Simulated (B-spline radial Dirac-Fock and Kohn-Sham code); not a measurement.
# Magnetic form factor of the 4f shell of Po³⁷⁺

System: the Po³⁷⁺ ion, configuration 1s2 2s2 2p6 3s2 3p6 3d10 4s2 4p6 4d10 4f1.

Input file task.json (cfg lists n, l and occupation; rrms is the nuclear radius in fm):

```json
{"items": [{
  "Z": 84,
  "q": 37,
  "cfg": [[1, 0, 2], [2, 0, 2], [2, 1, 6], [3, 0, 2], [3, 1, 6], [3, 2, 10], [4, 0, 2], [4, 1, 6], [4, 2, 10], [4, 3, 1]],
  "A": 209,
  "rrms": 5.5628,
  "do": ["scatter"],
  "s": [0.0, 0.04, 0.05, 0.07, 0.08, 0.11, 0.13, 0.17, 0.22, 0.27, 0.35, 0.44, 0.56, 0.71, 0.9, 1.14, 1.45, 1.84, 2.34, 2.97, 3.76, 4.78, 6.06],
  "pz": [0, 0.1, 0.14, 0.21, 0.3, 0.43, 0.63, 0.9, 1.3, 1.9, 2.7, 3.9, 5.7, 8.2, 12.0, 17.0, 25.0, 35.0, 51.0, 74.0, 110.0],
  "hv_scatter": [2000, 5000, 8047.8, 17479.3, 20000, 100000, 200000, 500000]
}]}
```

Command: `python xray_run.py task.json out`

Level of theory: relativistic Hartree-Fock (Dirac-Fock) wave functions, averaged over the configuration; a radial atomic solver. ⟨j_K⟩ is the integral of the 4f radial density with the spherical Bessel function j_K(4πsr), s = sin θ/λ.

Hund's rules give S = 1/2, L = 3, J = 5/2 for 4f1, so g = 0.857, and the dipole approximation is F = ⟨j0⟩ + C₂⟨j2⟩ with C₂ = (2 − g)/g = 1.333.

| s (Å⁻¹) | ⟨j0⟩ | ⟨j2⟩ | ⟨j4⟩ | ⟨j6⟩ | F (dipole) |
| --- | --- | --- | --- | --- | --- |
| 0 | 1.0000 | 0.0000 | 0.0000 | 0.0000 | 1.0000 |
| 0.04 | 0.9984 | 0.0006 | 0.0000 | 0.0000 | 0.9992 |
| 0.05 | 0.9975 | 0.0010 | 0.0000 | 0.0000 | 0.9988 |
| 0.07 | 0.9951 | 0.0020 | 0.0000 | 0.0000 | 0.9977 |
| 0.08 | 0.9936 | 0.0026 | 0.0000 | 0.0000 | 0.9970 |
| 0.11 | 0.9879 | 0.0048 | 0.0000 | 0.0000 | 0.9943 |
| 0.13 | 0.9831 | 0.0067 | 0.0000 | 0.0000 | 0.9921 |
| 0.17 | 0.9713 | 0.0114 | 0.0001 | 0.0000 | 0.9865 |
| 0.22 | 0.9524 | 0.0188 | 0.0001 | 0.0000 | 0.9775 |
| 0.27 | 0.9292 | 0.0279 | 0.0003 | 0.0000 | 0.9664 |
| 0.35 | 0.8837 | 0.0453 | 0.0009 | 0.0000 | 0.9442 |
| 0.44 | 0.8222 | 0.0683 | 0.0020 | 0.0000 | 0.9133 |
| 0.56 | 0.7274 | 0.1021 | 0.0050 | 0.0002 | 0.8635 |
| 0.71 | 0.5974 | 0.1447 | 0.0114 | 0.0006 | 0.7903 |
| 0.9 | 0.4318 | 0.1908 | 0.0245 | 0.0019 | 0.6862 |
| 1.14 | 0.2483 | 0.2255 | 0.0476 | 0.0060 | 0.5489 |
| 1.45 | 0.0816 | 0.2264 | 0.0807 | 0.0164 | 0.3834 |

Radial moments of the shell: ⟨r²⟩ = 0.1365, ⟨r⁴⟩ = 0.02963, ⟨r⁶⟩ = 0.009402 in powers of bohr.

Values without a named source are computed, but for edge energies of neutral atoms, which are taken from tables.
